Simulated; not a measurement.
`C[CH](F)[GaH2]` + `[SiH3][SnH3]` → `[GaH2][SiH2][SnH3]` + `CCF` at 700 K and 1 bar (formal exchange of groups at a Ga–C bond).

Isolated molecules relaxed with PBE0-D4/def2-TZVP; ΔE leaves out vibrations. CBS: MP2 limit from def2 TZ/QZ plus the TZ coupled-cluster correction, frozen cores. Elements past krypton have def2 core potentials. For Ga, Sn outer-core shells are correlated without core-valence functions, which leaves a few kJ/mol of doubt a bond. Scalar relativity is left out up to krypton.

| species | CCSD(T)/CBS energy (Eh) | H − E (kJ/mol) | S (J/(mol·K)) |
| --- | --- | --- | --- |
| `C[CH](F)[GaH2]` | -2103.41204 | 255.4 | 447.4 |
| `[SiH3][SnH3]` | -506.68362 | 179.7 | 401.7 |
| `[GaH2][SiH2][SnH3]` | -2431.21922 | 219.1 | 525.0 |
| `CCF` | -178.90141 | 224.7 | 331.8 |

H − E and S are ideal-gas, rigid-rotor, harmonic terms from PBE0-D4/def2-TZVP, for one conformer and one mirror image of each species. 1 Eh = 2625.50 kJ/mol, R = 8.31446 J/(mol·K).

Q: By hand: ΔE, ΔH, ΔS and ΔG.

A: ΔE = (-2431.21922) + (-178.90141) − (-2103.41204) − (-506.68362) = -0.02497 Eh = -65.6 kJ/mol. Δ(H − E) = 219.1 + 224.7 − 255.4 − 179.7 = 8.7, so ΔH = -56.9 kJ/mol. ΔS = 525.0 + 331.8 − 447.4 − 401.7 = 7.7 J/(mol·K). ΔG = -56.9 − 700 × (7.7)/1000 = -62.3 kJ/mol.

Q: By hand: the equilibrium constant, and the temperature at which ΔG would vanish if ΔH and ΔS stayed fixed.

A: log₁₀ K = −ΔG/(RT ln 10) = 4.6. ΔH and −TΔS have one sign here, so there is no such temperature.

The number of gas molecules stays the same, so ΔS is small and ΔH decides. A doubt of 5 kJ/mol in ΔE shifts log₁₀ K by 0.4 here. Other conformers and mirror images would add mixing entropy, several J/(mol·K) or more a flexible species. Modes under 60 cm⁻¹, often nearly free rotors, make the harmonic entropy too high. These are equilibria of isolated gas molecules and say nothing of rates. Largest T1 diagnostic: 0.014 (customary marks: 0.02 for closed shells, 0.045 for open ones).

ΔS is within the doubt of such terms, so its sign, and with it that verdict, could turn.

Wall-clock times of runs on species here (8 to 10 atoms): PBE0-D4/def2-TZVP relaxation (4 runs), 9.5 to 70 s each; PBE0-D4/def2-TZVP vibrational analysis (4 runs), 30 s to 2.1 min each. They ran on 2 to 4 threads of Arm Neoverse V1 or Arm Neoverse V2 (where recorded). Some hosts were shared, so the times are rough. The program was a development build.
